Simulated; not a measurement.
Reactions of `C[SiH](O)C=O`.

Computed with an electronic-structure code on PBE0-D4/def2-TZVP structures; ΔE is electronic, products minus reactants. CBS: MP2 limit from def2 TZ/QZ plus the TZ coupled-cluster correction, frozen cores. Functionals use def2-TZVPP. B3LYP here is the variant with VWN-RPA as its local correlation; programs differ in this. Elements past krypton have def2 core potentials. For Mg, Sn outer-core shells are correlated without core-valence functions, which leaves a few kJ/mol of doubt a bond. One conformer a species, not always the lowest.

| reaction | CCSD(T)/CBS(def2) (kJ/mol) |
| --- | --- |
| `C[SiH](O)C=O` + `O[SiH2][CH2][SnH3]` → `O=C[SiH](O)[SnH3]` + `CC[SiH2]O` | 47 |
| `C[SiH](O)C=O` + `[NH2][Mg][SH]` → `C[SiH](S)C=O` + `[NH2][Mg][OH]` | 50 |
| `C[SiH](O)C=O` + `O[SiH](O)O[SiH2]F` → `C[SiH](O)O[SiH](O)O` + `O=C[SiH2]F` | ? |
| `C[SiH](O)C=O` + `C[SiH2]CF` → `O=C[SiH](O)CF` + `C[SiH2]C` | 6 |
| `C[SiH](O)C=O` + `O[SiH2]C(F)F` → `O=C[SiH](O)O` + `C[SiH2]C(F)F` | -14 |

(1) Fill in the missing values. (An estimate is asked.)

Largest T1 diagnostic: 0.015, for `O=C[SiH](O)[SnH3]`.

Answers

(1) The program gave: `C[SiH](O)C=O` + `O[SiH](O)O[SiH2]F` → `C[SiH](O)O[SiH](O)O` + `O=C[SiH2]F`: +2.5 kJ/mol.

Wall-clock times of runs on species here: CCSD(T)/def2-TZVPP single point (16 runs), 1.5 s to 16 min each. They ran on 2 to 4 threads of various AMD EPYC, Arm Neoverse and Intel Xeon processors (where recorded), plus one NVIDIA H100 GPU for 2 of the runs. Some shared hosts and GPUs; development build.
